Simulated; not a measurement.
Someone proposes this structure and relaxes it. H8O3Si3 (intended: SMILES O[SiH2]O[SiH2]O[SiH3]), bond O1-H7 stretched by 0.9 A.

```xyz
14

O      2.5266     1.7085    -0.3106
Si     2.5403     0.0430     0.1090
O      1.2580    -0.7788    -0.6946
Si    -0.1983    -0.2569     0.0596
O     -1.5308    -1.0291    -0.7070
Si    -2.9373    -0.4546     0.0998
H      2.6610     1.7263    -2.1959
H      2.4318    -0.1059     1.5700
H      3.8198    -0.5451    -0.3139
H     -0.3300     1.2045    -0.0781
H     -0.1719    -0.6221     1.4871
H     -2.8947    -0.8195     1.5252
H     -4.1244    -1.0762    -0.5051
H     -3.0500     1.0059    -0.0455
```
Charge 0, spin multiplicity 1.

The numbers are results of PBE0/def2-TZVP, restricted, not measurements.

After 80 energy evaluations the energy has fallen by 557.0 kJ/mol and the intended bonds are there. Against the start: Newly counted as bonds: O1–H7 (1.89 → 0.96 Å). The end point (C1): very flat minimum (lowest mode 16 cm⁻¹; its symmetry is not resolved).

Final geometry:
```xyz
14

O      3.4512     0.8815    -0.3638
Si     2.2847    -0.2668    -0.4192
O      0.7887     0.3667    -0.2722
Si    -0.3825     0.9631     0.6904
O     -1.8294     0.4014     0.2134
Si    -2.8186    -0.8768    -0.0395
H      3.5412     1.4736    -1.1115
H      2.5688    -1.1618     0.7233
H      2.3078    -0.9792    -1.7191
H     -0.4135     2.4354     0.5582
H     -0.1248     0.5418     2.0903
H     -2.6790    -1.8623     1.0651
H     -2.4794    -1.5356    -1.3264
H     -4.2151    -0.3811    -0.0890
```

Bonds are judged by distance (1.2 times the sum of covalent radii, 1.32 for bridging hydrogen, 1.5 where pieces are held stiffly; atoms across a flat four-ring of two O, N, S or halogen bridges, and doubly bridged s-block atoms, are not joined).
